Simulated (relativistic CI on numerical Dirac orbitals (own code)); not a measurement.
# Og30+: q coefficients and field-shift factors

Calculated at this level of theory: Dirac-Coulomb-Breit CI, orbitals from a KLI potential per configuration, derivatives by finite differences, unscaled Slater integrals, QED left out (own radial code, finite nucleus).

CI space (outside the closed core [Xe] 4f14 5d10): 5f8 6s2, 5f10, 5f9 6s. The list is cut by size and lacks configurations that can hold low levels.

With x = (α/α₀)² − 1 an excitation energy changes as ω = ω₀ + qx; K = 2q/ω₀ is the relative enhancement. Terms are leading LS components, so labels can repeat. The field-shift factor is F = δν/δ⟨r²⟩ for the transition from the lowest level.

Lowest level 5f8 6s2 5G_6.

| Level | ω₀ (cm⁻¹) | q (cm⁻¹) | K | F (GHz/fm²) |
| --- | --- | --- | --- | --- |
| 5f8 6s2 3F_4 | 6800.1 | -2424 | -0.713 | -3.57 |
| 5f8 6s2 3P_2 | 28631.2 | 1872 | 0.131 | 5.79 |
| 5f8 6s2 3P_0 | 57575.6 | 23980 | 0.833 | -11.7 |
| 5f8 6s2 7F_5 | 66041.5 | 70930 | 2.15 | 117 |
| 5f8 6s2 7F_6 | 70869.5 | 62240 | 1.76 | 103 |
| 5f8 6s2 7F_3 | 73230.1 | 70330 | 1.92 | 114 |
| 5f8 6s2 5D_1 | 85997.5 | 75200 | 1.75 | 115 |
| 5f8 6s2 5D_4 | 86329.0 | 62480 | 1.45 | 104 |
| 5f8 6s2 3M_10 | 93203.3 | 61610 | 1.32 | 110 |
| 5f8 6s2 3I_7 | 93619.1 | 61520 | 1.31 | 110 |
| 5f8 6s2 3G_5 | 102580.4 | 64880 | 1.26 | 108 |
| 5f8 6s2 3K_8 | 102595.7 | 62960 | 1.23 | 110 |
| 5f8 6s2 3L_9 | 107256.1 | 63270 | 1.18 | 111 |
| 5f8 6s2 3F_3 | 108390.1 | 66310 | 1.22 | 117 |
| 5f8 6s2 3H_5 | 109540.6 | 62940 | 1.15 | 102 |
| 5f8 6s2 3H_6 | 110254.8 | 63110 | 1.14 | 110 |
| 5f8 6s2 3F_2 | 114705.2 | 66650 | 1.16 | 118 |
| 5f8 6s2 3I_7 | 117415.0 | 62460 | 1.06 | 112 |
| 5f8 6s2 5P_2 | 123924.6 | 69650 | 1.12 | 114 |
| 5f8 6s2 3F_4 | 126780.1 | 77430 | 1.22 | 122 |
| 5f8 6s2 5D_3 | 127028.2 | 68130 | 1.07 | 114 |
| 5f8 6s2 5H_6 | 130827.0 | 68220 | 1.04 | 114 |
| 5f8 6s2 3H_4 | 132337.8 | 65900 | 0.996 | 114 |

At this charge transitions that keep the count of f electrons are usually good to a few per cent. Terms inside the open d or f shell come out 10 to 20 % too wide with unscaled integrals. Levels that differ in their count of f electrons can be misplaced by several ten thousand cm⁻¹, since the correlation energy of f electrons is missing or only estimated; rates across such gaps can be off by orders of magnitude.
